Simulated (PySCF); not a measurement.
**Unknowns**

No relativistic terms, isolated molecule, equivalent nuclei averaged, one computed conformer. GFN2-xTB geometry; J: B3LYP/pcJ-1 (spin–dipole term left out of most H,H and C,H couplings); GIAO PBE0/pcSseg-1 shieldings; PySCF 2.14.

Scale: TMS for 1H (31.72 ppm), 13C (186.93 ppm) (reference shieldings calculated alike). Multiplet labels drop J under 1 Hz and among equivalent protons, and merge close values. Unscaled 3J(H,H) run several per cent high. Splittings of carbon signals by F and P are missing where no couplings were computed. Where no couplings were computed, multiplicities follow the n + 1 count of equivalent neighbours, and m marks all less simple cases (inequivalent or close neighbours, rings, F or P nearby). Shifts are as computed. Against solution values, carbons near 30 ppm lie about +3 ppm off and those near 130 ppm about +5 ppm. Of 1211 compounds with measured shifts, 218 miss one by over three times the rms of a fit or turn the order of signals round; such compounds aren't used in these exercises.

Question: C6H9N3O. 1H NMR (600 MHz, computed): δ 7.17 (s, 1H), 6.42 (m, 1H), 5.61 (m, 1H), 5.46 (m, 1H), 4.85 (d, 2H), 4.06 (s, 3H). 13C{1H} NMR (computed): δ 168.6, 144.5, 124.6, 124.4, 61.0, 57.8. Give a structure.

Answer: SMILES C=CCn1ncc(OC)n1. The formula gives 4 degrees of unsaturation (1 ring in the answer). 6 carbon signals for 6 carbons: no two carbons are equivalent. Carbon types of the structure: 1 × C, 2 × CH, 2 × CH2, 1 × CH3, which accounts for all hydrogens. δC 168.6: aromatic carbon bearing oxygen; an ipso carbon deshielded by its heteroatom. δC 144.5: alkene CH; the olefinic region. δC 124.4: terminal =CH2 carbon; as expected for a trigonal carbon in a double bond. δC 61.0: allylic sp3 CH2 bonded to N; pulled downfield by the heteroatom.

This is the structure that produced the data.

Question: C7H15P. 1H NMR (600 MHz, computed): δ 2.96 (m, 2H), 1.96 (m, 2H), 1.88 (m, 1H), 1.64 (m, 2H), 1.24 (m, 2H), 1.14 (m, 3H), 1.04 (m, 1H), -0.68 (m, 2H). 13C{1H} NMR (computed): δ 33.2 (CH2), 31.7 (CH2), 29.8 (CH3), 25.3 (CH2), -10.6 (CH2). Give a structure.

Answer: SMILES C=P1(C)CCCCC1. 5 carbon signals for 7 carbons: some carbons are equivalent by symmetry or fast rotation. Carbon types of the structure: 6 × CH2, 1 × CH3, which accounts for all hydrogens. δC 33.2, 25.3: sp3 CH2 in a ring; saturated and bonded to C and H only. δC -10.6: carbon double-bonded to a heavier main-group atom. δH 1.96, 1.24: hydrogen on an sp3 CH2 bonded to P. δH 1.14: hydrogen on a methyl carbon bonded to P.

This is the structure that produced the data.

Question: C4H8O. 1H NMR (400 MHz, computed): δ 6.77 (dd, J = 15.7, 8.6 Hz, 1H), 4.12 (dd, J = 8.6, 4.0 Hz, 1H), 4.02 (dd, J = 15.7, 4.0 Hz, 1H), 3.71 (q, J = 7.3 Hz, 2H), 1.40 (t, J = 7.3 Hz, 3H). 13C{1H} NMR (computed): δ 160.2 (CH), 86.7 (CH2), 64.5 (CH2), 17.1 (CH3). What is it?

Answer: SMILES C=COCC. Rings plus π bonds: 1 (no ring in the answer). 4 carbon signals for 4 carbons: no two carbons are equivalent. Carbon types of the structure: 1 × CH, 2 × CH2, 1 × CH3, which accounts for all hydrogens. δC 160.2: alkene carbon bearing oxygen; an sp2 carbon further deshielded by the attached heteroatom. δC 86.7: β carbon of an enol-ether or enamine type C=C; the O or N lone pair pushes π density onto this β carbon and shields it. δC 64.5: sp3 CH2 bonded to O; pulled downfield by the heteroatom. δH 6.77: hydrogen on an alkene carbon bearing oxygen; olefinic region. The protons at 4.02 and 6.77 share a coupling of 15.7 Hz (vicinal, trans across C=C). The protons at 4.12 and 6.77 share a coupling of 8.6 Hz (vicinal, cis across C=C). The protons at 3.71 and 1.40 share a coupling of 7.3 Hz (vicinal). The protons at 4.12 and 4.02 share a coupling of 4.0 Hz (geminal).

This is the structure that produced the data.

Wall-clock times: B3LYP/pcJ-1 indirect spin-spin coupling (13 atoms), 11 s; PBE0/pcSseg-1 NMR shielding (3 runs, 13 to 23 atoms), 5.4 s to 2.4 min each. They ran on one thread of Intel Xeon 6975P-C (where recorded). This isn't a like-for-like benchmark. Some hosts were shared with other jobs.
